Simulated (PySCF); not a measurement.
Al2(mu-F)2(H)4 (Al2F2H4), SMILES [AlH2][F].[F][AlH2] (of the two monomers; the molecule is their bridged dimer), neutral, multiplicity 1. The structure is a stationary point at r2SCAN-D4/def2-SVP. The isomer is the one that the SMILES or the coordinates give; other isomers of the formula were not compared.

Level of theory: r2SCAN-D4/def2-SVP (PySCF 2.14.0).

Harmonic wavenumbers (cm⁻¹): 121, 364, 411, 426, 450, 488, 498, 573, 593, 593, 665, 741, 752, 789, 1978, 1988, 1996, 2000. Rotational constants (GHz): 8.254, 3.758, 2.816; symmetry number 4.

### Question
Work out the zero-point energy and the ideal-gas rigid-rotor harmonic-oscillator thermochemistry at 298.15 K and 1 atm.

### Answer
ZPE = ½ Σ hcν = ½ × 15426 cm⁻¹ = 22.05 kcal/mol. H − E(el) = 26.46 kcal/mol. Entropy in cal/(mol K): translation 39.60, rotation 22.96, vibration 10.65, total 73.20. G − E(el) = 4.64 kcal/mol. Cp = 24.47 cal/(mol K). Modes under 150 cm⁻¹ make the vibrational entropy uncertain.
